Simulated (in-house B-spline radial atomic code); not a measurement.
Values are calculated unless marked as measured or tabulated.
Extrapolating the RPA correlation energy in partial waves: Ra8+

All-electron RPA on PBE orbitals from an all-electron radial atomic-structure program (B-spline basis), scalar-relativistic (spin-free one-electron X2C), finite nucleus, configuration [Xe] 4f14 5d10 6s2. Without the two-electron picture change, the correlation of inner shells comes somewhat too large for so heavy an element. With empty states up to angular momentum L the sums are:

| L | E_c(L) (hartree) |
| --- | --- |
| 5 | -6.366994 |
| 6 | -6.785989 |
| 7 | -7.014292 |

For large l each further wave adds A/(l + 1/2)⁴, because the basis must build the cusp where two electrons meet.

(1) Estimate the limit from L = 6 and L = 7.

(2) How good is the estimate?

Answers

(1) Wave 7 adds -0.228303, against a sum of (l + 1/2)⁻⁴ of 3.16049e-04, so A = -722.36. The sum over l > 7 is ζ(4, 8.5) = 6.4602e-04, close to 1/(3 × 8³) = 6.5104e-04. The tail is -0.466665 and the limit -7.48096 hartree.

(2) A run to L = 11 sums to -7.30021 and extrapolates to -7.40350 hartree, 10.95 millihartree from the run before, so it has not settled and is itself too deep. The estimate differs from that by -77.45 millihartree, while the bare sum at L = 7 misses 389.2 millihartree (5.3 %).

Cost: 7 timed runs behind this took 4.3 to 7.9 s of wall time each (median 6.2 s), on one thread (processor not recorded).
